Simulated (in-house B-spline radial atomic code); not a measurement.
Ionisation energies with and without relativity, with size and susceptibility from the Dirac run. Dirac energy differences include first-order Breit, QED and recoil terms. NIST's values go from ground level to ground level; the uncertainty of those that are theory runs from under 0.1 % in few-electron ions to several per cent in heavy many-electron ones. Computed with an all-electron radial atomic-structure program (B-spline basis): non-relativistic Hartree-Fock and Dirac-Hartree-Fock, averages of the configuration (point nuclei without relativity, finite nuclei with it).

For ions that NIST doesn't list, the configuration is carried over from the isoelectronic series.

| ion | configuration | configuration after | ionisation non-relativistic (eV) | ionisation Dirac Breit and QED (eV) | tabulated value (eV) | tabulated kind | radius at density 0.001 (bohr) | diamagnetic susceptibility (10⁻⁶ cm³/mol) |
| --- | --- | --- | --- | --- | --- | --- | --- | --- |
| Be3+ | 1s1 | bare | 217.69 | 217.72 | 217.7186 | tabulated theory | 1.24 | -0.14842 |
| Ti3+ | [Ar] 3d1 | [Ne] 3s2 3p6 | 42.41 | 42.21 | 43.26717 | measured | 2.759 | -10.24 |
| Co3+ | [Ar] 3d6 | [Ar] 3d5 | 53.44 | 53.10 | 51.27 | semi-empirical | 2.654 | -10.245 |
| Rh3+ | [Kr] 4d6 | [Kr] 4d5 | 45.93 | 45.34 | 42 | tabulated theory | 3.149 | -20.779 |
| Pr3+ | [Xe] 4f2 | [Xe] 4f1 | 39.97 | 36.03 | 38.981 | semi-empirical | 3.426 | -30.076 |
| Pm3+ | [Xe] 4f4 | [Xe] 4f3 | 42.00 | 37.77 | 41.17 | semi-empirical | 3.347 | -29.15 |
| Ho3+ | [Xe] 4f10 | [Xe] 4f9 | 46.33 | 40.96 | 42.52 | semi-empirical | 3.147 | -26.537 |
| W3+ | [Xe] 4f14 5d3 | [Xe] 4f14 5d2 | 37.14 | 36.00 | 38.2 | semi-empirical | 3.415 | -28.32 |
| Re3+ | [Xe] 4f14 5d4 | [Xe] 4f14 5d3 | 39.22 | 38.02 | 39.1 | tabulated theory | 3.407 | -28.841 |
| Th3+ | [Rn] 5f1 | [Xe] 4f14 5d10 6s2 6p6 | 32.96 | 26.56 | 28.648 | measured | 3.681 | -41.582 |
| Cn3+ | [Rn] 5f14 6d7 7s2 | [Rn] 5f14 6d6 7s2 | 53.24 | 47.65 | - | - | 3.677 | -45.611 |
| Ts3+ | [Rn] 5f14 6d10 7s2 7p2 | [Rn] 5f14 6d10 7s2 7p1 | 32.54 | 35.13 | - | - | 3.93 | -50.163 |

Timing: 46 timed runs behind this took 0.01 to 2.3 s of wall time each (median 0.18 s), on one thread (processor not recorded).
